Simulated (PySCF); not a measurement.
**Ionisation energy of Ra⁷⁸⁺ by level of theory**

Ra⁷⁸⁺ [Ne] → Ra⁷⁹⁺ [He] 2s2 2p5 [2p1/2^2 2p3/2^3, M_J = 3/2], as a difference of total energies. All numbers are calculated (PySCF 2.14, the two-component X2C-1e Hamiltonian, in an uncontracted even-tempered set (16 s from 71 bohr⁻², ratio 2.4; 13 p from 92 bohr⁻², ratio 2.4; 5 d from 320 bohr⁻², ratio 2.6; 4 f from 470 bohr⁻², ratio 2.6)). Correlated levels: nothing frozen; the 22 highest virtual spinors dropped. "Screened" scales the spin-orbit matrix elements by Boettger's factors to mimic the two-electron term; Breit and QED terms are absent.

| method | ionisation energy (eV) |
| --- | --- |
| GHF (spin-free) | 23778.3 |
| GMP2 (spin-free) | 23780.1 |
| GHF (screened spin-orbit) | 22930.5 |
| GMP2 (screened spin-orbit) | 22932.2 |

For this ion Breit and QED terms and the two-electron picture change, all absent here, outweigh the correlation shift from GHF to GMP2.

The spin-free rows lack the spin-orbit shift.

For comparison: 22900 ± 120 eV (theoretical estimate listed by NIST; NIST Atomic Spectra Database, ionization energies).
